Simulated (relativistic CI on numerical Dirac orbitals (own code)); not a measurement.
## Slater and spin-orbit integrals, Po²⁷⁺

Method of calculation: Dirac-Coulomb-Breit CI, separate exchange-only KLI orbitals for each configuration, a model potential for QED, unscaled Slater integrals (own radial code, finite nucleus).

Slater integrals F^k, G^k are unscaled and averaged over j, outside the closed core [Ar] 3d10; ζ comes from projecting the Hamiltonian with its Breit term on Σ l·s of the shell.

- 4s²4p⁶4d¹⁰4f¹¹: F^2(4f,4f) = 265170, F^4(4f,4f) = 171820, F^6(4f,4f) = 125310, ζ(4f) = 14952 cm⁻¹; <r>(4f) = 0.3901, <r^2>(4f) = 0.176 (bohr units).
- 4s²4p⁶4d¹⁰4f¹⁰5s: F^2(4f,4f) = 267810, F^4(4f,4f) = 173650, F^6(4f,4f) = 126680, ζ(4f) = 15279, G^3(4f,5s) = 39299 cm⁻¹; <r>(4f) = 0.3869, <r^2>(4f) = 0.173, <r>(5s) = 0.6965, <r^2>(5s) = 0.5404 (bohr units).
- 4s²4p⁶4d¹⁰4f⁹5s²: F^2(4f,4f) = 270630, F^4(4f,4f) = 175600, F^6(4f,4f) = 128150, ζ(4f) = 15610 cm⁻¹; <r>(4f) = 0.3835, <r^2>(4f) = 0.1699 (bohr units).

Averages of the first 10 configurations, taken without configuration mixing, which lowers the lowest level and can move excited configurations by several eV; other configurations of the list can lie among them:

| Configuration | Parity | States | Average energy above the lowest level (eV) |
| --- | --- | --- | --- |
| 4s²4p⁶4d¹⁰4f¹¹ | odd | 364 | 16.1 |
| 4s²4p⁶4d¹⁰4f¹⁰5s | even | 2002 | 127.1 |
| 4s²4p⁶4d¹⁰4f⁹5s² | odd | 2002 | 249.0 |
| 4s²4p⁶4d⁹4f¹² | even | 910 | 316.9 |
| 4s²4p⁶4d¹⁰4f¹⁰5p | odd | 6006 | 211.7 |
| 4s²4p⁶4d⁸4f¹³ | odd | 630 | 620.2 |
| 4s²4p⁶4d¹⁰4f¹⁰5d | even | 10010 | 318.7 |
| 4s²4p⁵4d¹⁰4f¹² | odd | 546 | 603.4 |
| 4s²4p⁶4d¹⁰4f¹⁰6s | even | 2002 | 457.7 |
| 4s²4p⁴4d¹⁰4f¹³ | odd | 210 | 1191.2 |

Timing: the run behind this took 1.4 s of wall time on one thread (processor not recorded).
